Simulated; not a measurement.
## Redistribution: C2H3BrF2 + C5H7N → C3H6F2 + C4H4BrN

Species: C2H3BrF2 `FCC(F)Br`, singlet; C5H7N (2-methyl-1H-pyrrole) `Cc1ccc[nH]1`, singlet; C3H6F2 `CC(F)CF`, singlet; C4H4BrN `Brc1ccc[nH]1`, singlet. The partners trade Br for CH3; both sit on C, so the bond types are kept.

Shapes, held fixed at every level: PBE0-D4/def2-TZVP. Flexible molecules stand in one conformer, not always the lowest. Programs: an electronic-structure code. Electronic energies: no zero-point or thermal term.

| level | kind | ΔE (kJ/mol) | less CCSD(T)/def2-TZVPP | core time (sum over the molecules) |
| --- | --- | --- | --- | --- |
| HF/def2-TZVPP | Hartree–Fock | -0.6 | +2.8 | – |
| r2SCAN-D4/def2-TZVPP | meta-GGA | +0.6 | +4.0 | 46 s |
| PBE0-D4/def2-TZVPP | global hybrid | -0.2 | +3.2 | 32 s |
| wB97M-V/def2-TZVPP | range-separated hybrid | -1.4 | +2.0 | 1.8 min |
| wB97X-V/def2-TZVPP | range-separated hybrid | -2.7 | +0.7 | 71 s |
| B2PLYP/def2-TZVPP | double hybrid | -2.4 | +1.0 | 61 s |
| CCSD/def2-TZVPP | coupled cluster or CI | -3.4 | 0.0 | – |
| CCSD(T)/def2-TZVPP | coupled cluster or CI | -3.4 | 0.0 | 31 min |

The highest level, CCSD(T)/def2-TZVPP, gives ΔE = -3.4 kJ/mol; the levels span -3.4 to +0.6. That is about zero within the method's error. They disagree on the sign: 1 of 8 are positive. The column of differences is taken from that level and isn't an error. No measured value is set beside it here. Relativity is left out for Br unless named. Correlated rows may include outer-core shells of Br, which these sets cover unevenly. Core time is wall time times threads, on shared x86 and Arm servers, and rough.

Time and hardware: 27 timed runs behind this (inputs of 8 to 13 atoms) took 1.7 s to 2.8 min of wall time each (median 4.8 s), on 4 threads of AMD EPYC 7B13 or Intel Xeon 6975P-C (where recorded). Of these: PBE0-D4/def2-TZVPP single point (4 runs), 1.7 to 2.2 s each; CCSD(T)/def2-TZVPP single point (4 runs), 1.7 to 2.8 min each. This isn't a like-for-like benchmark. Some hosts were shared with other jobs. The program was a development build.
